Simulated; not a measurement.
Program: an electronic-structure code.

The input (input.yaml):

```yaml
crystal:
  lattice:
    - [10.86, 0.0, 0.0]
    - [0.0, 10.86, 0.0]
    - [0.0, 0.0, 10.86]
  atoms:
    - { symbol: Si, position: [0.50066481, 0.00243084, -0.00222811] }
    - { symbol: Si, position: [0.62479758, 0.12530814, 0.12518403] }
    - { symbol: Si, position: [0.74788699, 0.24943129, -0.001903] }
    - { symbol: Si, position: [0.87432722, 0.37503268, 0.12455978] }
    - { symbol: Si, position: [0.7499717, 0.00022828, 0.2504319] }
    - { symbol: Si, position: [0.87428025, 0.12486468, 0.37618094] }
    - { symbol: Si, position: [0.00028421, 0.00020515, 0.00011664] }
    - { symbol: Si, position: [0.12601606, 0.12477039, 0.12448752] }
    - { symbol: Si, position: [0.25245221, 0.25057255, -0.00195646] }
    - { symbol: Si, position: [0.37550191, 0.37459765, 0.12529027] }
    - { symbol: Si, position: [0.49966565, 0.49743682, -0.00203624] }
    - { symbol: Si, position: [0.6253159, 0.62398528, 0.12428625] }
    - { symbol: Si, position: [0.74995748, 0.74986023, 9.263e-05] }
    - { symbol: Si, position: [0.87531352, 0.87481894, 0.12547129] }
    - { symbol: Si, position: [0.25054021, 0.00015896, 0.25012103] }
    - { symbol: Si, position: [0.37550059, 0.12523037, 0.37544541] }
    - { symbol: Si, position: [0.50012897, 0.24992965, 0.25035363] }
    - { symbol: Si, position: [0.62487034, 0.37464108, 0.37541481] }
    - { symbol: Si, position: [0.74999324, 0.49975004, 0.25015873] }
    - { symbol: Si, position: [0.87527898, 0.62509778, 0.37519801] }
    - { symbol: Si, position: [0.49957341, 0.00224988, 0.50274111] }
    - { symbol: Si, position: [0.61983283, 0.13018304, 0.63061428] }
    - { symbol: Si, position: [0.74780147, 0.25042516, 0.50278352] }
    - { symbol: Si, position: [0.87503789, 0.37462648, 0.62569684] }
    - { symbol: Si, position: [0.74781401, 0.00230246, 0.75077492] }
    - { symbol: Si, position: [0.87498911, 0.12525228, 0.87501668] }
    - { symbol: Si, position: [-0.00011802, 0.49973536, 9.347e-05] }
    - { symbol: Si, position: [0.12501346, 0.62502097, 0.12539947] }
    - { symbol: Si, position: [0.25049404, 0.75002731, 0.00013491] }
    - { symbol: Si, position: [0.3751236, 0.8757822, 0.12437722] }
    - { symbol: Si, position: [0.00026438, 0.24995219, 0.25044034] }
    - { symbol: Si, position: [0.12614142, 0.37511753, 0.37634564] }
    - { symbol: Si, position: [0.25046844, 0.49971756, 0.25048608] }
    - { symbol: Si, position: [0.37514378, 0.62402928, 0.37615063] }
    - { symbol: Si, position: [0.50037691, 0.74990762, 0.25024831] }
    - { symbol: Si, position: [0.62533645, 0.87588853, 0.37620635] }
    - { symbol: Si, position: [-3.35e-05, 0.00011064, 0.50046696] }
    - { symbol: Si, position: [0.1251514, 0.12522315, 0.62558225] }
    - { symbol: Si, position: [0.25265073, 0.24931621, 0.50287614] }
    - { symbol: Si, position: [0.38069564, 0.36930044, 0.63096981] }
    - { symbol: Si, position: [0.5007074, 0.49732901, 0.50289123] }
    - { symbol: Si, position: [0.62485714, 0.62477915, 0.62564564] }
    - { symbol: Si, position: [0.74996292, 0.75010254, 0.50061228] }
    - { symbol: Si, position: [0.87436276, 0.87578104, 0.62519554] }
    - { symbol: Si, position: [0.25247224, 0.0022697, 0.74973003] }
    - { symbol: Si, position: [0.38004095, 0.13016525, 0.8701479] }
    - { symbol: Si, position: [0.61995198, 0.36951084, 0.87007089] }
    - { symbol: Si, position: [0.74784943, 0.49756979, 0.7498977] }
    - { symbol: Si, position: [0.87425965, 0.62416647, 0.87540803] }
    - { symbol: Si, position: [0.00021478, 0.74994311, 0.2503136] }
    - { symbol: Si, position: [0.12514263, 0.87482513, 0.37514845] }
    - { symbol: Si, position: [0.00025972, 0.49970459, 0.50061173] }
    - { symbol: Si, position: [0.12608567, 0.62401708, 0.62516198] }
    - { symbol: Si, position: [0.25050171, 0.74971301, 0.5005531] }
    - { symbol: Si, position: [0.37548307, 0.87495468, 0.62565152] }
    - { symbol: Si, position: [7.011e-05, 0.24990846, 0.7503206] }
    - { symbol: Si, position: [0.12516169, 0.37468909, 0.87496687] }
    - { symbol: Si, position: [0.25266418, 0.49745032, 0.75089731] }
    - { symbol: Si, position: [0.375534, 0.62475369, 0.87502854] }
    - { symbol: Si, position: [0.50011671, 0.74985504, 0.7502841] }
    - { symbol: Si, position: [0.62480571, 0.87505586, 0.87487701] }
    - { symbol: Si, position: [0.00027519, 0.74995233, 0.7504148] }
    - { symbol: Si, position: [0.12608036, 0.87583896, 0.87556916] }
basis:
  ecutwfc: 420.0
kpoints:
  mp_grid: { grid: [1, 1, 1] }
hamiltonian:
  xc: pbe
  pseudopotentials: { kind: paw, paw: { folder: soft_1 } }
scf:
  occupations: { method: gaussian, width: 0.05 }
  lower_state_search: "off"
  max_iter: 64
neb:
  images: 3
  f_tol: 0.2
  max_iterations: 8
  order_check: false
  final_atoms:
    - { symbol: Si, position: [0.50066481, 0.00243084, -0.00222811] }
    - { symbol: Si, position: [0.62479758, 0.12530814, 0.12518403] }
    - { symbol: Si, position: [0.74788699, 0.24943129, -0.001903] }
    - { symbol: Si, position: [0.87432722, 0.37503268, 0.12455978] }
    - { symbol: Si, position: [0.7499717, 0.00022828, 0.2504319] }
    - { symbol: Si, position: [0.87428025, 0.12486468, 0.37618094] }
    - { symbol: Si, position: [0.00028421, 0.00020515, 0.00011664] }
    - { symbol: Si, position: [0.12601606, 0.12477039, 0.12448752] }
    - { symbol: Si, position: [0.25245221, 0.25057255, -0.00195646] }
    - { symbol: Si, position: [0.37550191, 0.37459765, 0.12529027] }
    - { symbol: Si, position: [0.49966565, 0.49743682, -0.00203624] }
    - { symbol: Si, position: [0.6253159, 0.62398528, 0.12428625] }
    - { symbol: Si, position: [0.74995748, 0.74986023, 9.263e-05] }
    - { symbol: Si, position: [0.87531352, 0.87481894, 0.12547129] }
    - { symbol: Si, position: [0.25054021, 0.00015896, 0.25012103] }
    - { symbol: Si, position: [0.37550059, 0.12523037, 0.37544541] }
    - { symbol: Si, position: [0.50012897, 0.24992965, 0.25035363] }
    - { symbol: Si, position: [0.62487034, 0.37464108, 0.37541481] }
    - { symbol: Si, position: [0.74999324, 0.49975004, 0.25015873] }
    - { symbol: Si, position: [0.87527898, 0.62509778, 0.37519801] }
    - { symbol: Si, position: [0.49957341, 0.00224988, 0.50274111] }
    - { symbol: Si, position: [0.61983283, 0.13018304, 0.63061428] }
    - { symbol: Si, position: [0.74780147, 0.25042516, 0.50278352] }
    - { symbol: Si, position: [0.87503789, 0.37462648, 0.62569684] }
    - { symbol: Si, position: [0.74781401, 0.00230246, 0.75077492] }
    - { symbol: Si, position: [0.87498911, 0.12525228, 0.87501668] }
    - { symbol: Si, position: [-0.00011802, 0.49973536, 9.347e-05] }
    - { symbol: Si, position: [0.12501346, 0.62502097, 0.12539947] }
    - { symbol: Si, position: [0.25049404, 0.75002731, 0.00013491] }
    - { symbol: Si, position: [0.3751236, 0.8757822, 0.12437722] }
    - { symbol: Si, position: [0.00026438, 0.24995219, 0.25044034] }
    - { symbol: Si, position: [0.12614142, 0.37511753, 0.37634564] }
    - { symbol: Si, position: [0.25046844, 0.49971756, 0.25048608] }
    - { symbol: Si, position: [0.37514378, 0.62402928, 0.37615063] }
    - { symbol: Si, position: [0.50037691, 0.74990762, 0.25024831] }
    - { symbol: Si, position: [0.62533645, 0.87588853, 0.37620635] }
    - { symbol: Si, position: [-3.35e-05, 0.00011064, 0.50046696] }
    - { symbol: Si, position: [0.1251514, 0.12522315, 0.62558225] }
    - { symbol: Si, position: [0.25265073, 0.24931621, 0.50287614] }
    - { symbol: Si, position: [0.38069564, 0.36930044, 0.63096981] }
    - { symbol: Si, position: [0.5007074, 0.49732901, 0.50289123] }
    - { symbol: Si, position: [0.62485714, 0.62477915, 0.62564564] }
    - { symbol: Si, position: [0.74996292, 0.75010254, 0.50061228] }
    - { symbol: Si, position: [0.87436276, 0.87578104, 0.62519554] }
    - { symbol: Si, position: [0.25247224, 0.0022697, 0.74973003] }
    - { symbol: Si, position: [0.38004095, 0.13016525, 0.8701479] }
    - { symbol: Si, position: [0.61995198, 0.36951084, 0.87007089] }
    - { symbol: Si, position: [0.74784943, 0.49756979, 0.7498977] }
    - { symbol: Si, position: [0.87425965, 0.62416647, 0.87540803] }
    - { symbol: Si, position: [0.00021478, 0.74994311, 0.2503136] }
    - { symbol: Si, position: [0.12514263, 0.87482513, 0.37514845] }
    - { symbol: Si, position: [0.00025972, 0.49970459, 0.50061173] }
    - { symbol: Si, position: [0.12608567, 0.62401708, 0.62516198] }
    - { symbol: Si, position: [0.25050171, 0.74971301, 0.5005531] }
    - { symbol: Si, position: [0.37548307, 0.87495468, 0.62565152] }
    - { symbol: Si, position: [7.011e-05, 0.24990846, 0.7503206] }
    - { symbol: Si, position: [0.12516169, 0.37468909, 0.87496687] }
    - { symbol: Si, position: [0.25266418, 0.49745032, 0.75089731] }
    - { symbol: Si, position: [0.375534, 0.62475369, 0.87502854] }
    - { symbol: Si, position: [0.50011671, 0.74985504, 0.7502841] }
    - { symbol: Si, position: [0.62480571, 0.87505586, 0.87487701] }
    - { symbol: Si, position: [0.00027519, 0.74995233, 0.7504148] }
    - { symbol: Si, position: [0.12608036, 0.87583896, 0.87556916] }
```

Run as:

```bash
$ dft run input.yaml --threads 4 --pin off --max-ram 10240MiB --backend cpu --events-out ev --progress --plain --runs-dir out
```

Task: What does the program answer?

Result: The input was rejected before any iteration.

```
Error: invalid value for `neb.final_atoms`: is identical to crystal.atoms — the two endpoints must differ for a path to exist
```

The PBE path search behind this (63 atoms in its input) lasted 0.02 s of wall time on 4 threads of Arm Neoverse V2. The host was shared, and the program was a development build.
